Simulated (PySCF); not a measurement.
C₃H₉FSi₂, SMILES F[SiH2]C1([SiH3])CC1. Atoms are numbered in the order given.

```xyz
15

F      2.1649     0.4668     0.8330
Si     0.9927    -0.6688     0.8734
C     -0.3746    -0.2001    -0.2764
Si    -1.1028     1.5114    -0.0938
C     -1.3131    -1.3427    -0.6471
C     -0.3663    -0.8090    -1.6695
H      0.5163    -0.7432     2.2812
H      1.5825    -1.9687     0.4446
H     -2.3202     1.6002    -0.9569
H     -1.4885     1.7652     1.3262
H     -0.1281     2.5564    -0.5182
H     -2.3797    -1.1176    -0.7521
H     -1.1121    -2.3364    -0.2290
H     -0.7772    -0.2117    -2.4908
H      0.4886    -1.4301    -1.9583
```

Geometry: ωB97X-D3(BJ)/def2-SVP. This is a generated structure with no PubChem entry under its InChIKey; it may be hypothetical. One conformer was computed; it need not be the lowest.

Computed with PBE/def2-TZVP in PySCF.

Atomic charges (e):

| atom | Mulliken | meta-Löwdin |
|---|---|---|
| F1 | (withheld) | -0.49 |
| Si2 | 0.40 | 0.90 |
| C3 | -0.02 | -0.45 |
| Si4 | 0.08 | 0.43 |
| C5 | (withheld) | -0.22 |
| C6 | (withheld) | -0.22 |
| H7 | (withheld) | -0.11 |
| H8 | (withheld) | -0.11 |
| H9 | (withheld) | -0.08 |
| H10 | (withheld) | -0.08 |
| H11 | (withheld) | -0.08 |
| H12 | 0.12 | 0.13 |
| H13 | 0.12 | 0.12 |
| H14 | 0.12 | 0.12 |
| H15 | 0.12 | 0.12 |

**Question.** Fill in the missing entries. (Estimate from the structure and the level; the computed values follow.)

**Answer.** 
- F1, Mulliken: -0.30
- C5, Mulliken: -0.24
- C6, Mulliken: -0.23
- H7, Mulliken: -0.05
- H8, Mulliken: -0.05
- H9, Mulliken: -0.03
- H10, Mulliken: -0.02
- H11, Mulliken: -0.01

Computed Mayer and Wiberg (Löwdin basis) orders of the bonds:
| bond | Mayer | Wiberg |
|---|---|---|
| F1–Si2 | 1.11 | 1.71 |
| Si2–C3 | 1.01 | 1.08 |
| C3–Si4 | 0.99 | 1.09 |
| C3–C5 | 0.87 | 1.17 |
| C3–C6 | 0.89 | 1.18 |
| C5–C6 | 1.03 | 1.29 |
| Si2–H7 | 0.92 | 0.92 |
| Si2–H8 | 0.91 | 0.91 |
| Si4–H9 | 0.93 | 0.93 |
| Si4–H10 | 0.94 | 0.94 |
| Si4–H11 | 0.95 | 0.95 |
| C5–H12 | 0.94 | 0.86 |
| C5–H13 | 0.94 | 0.86 |
| C6–H14 | 0.94 | 0.86 |
| C6–H15 | 0.94 | 0.86 |
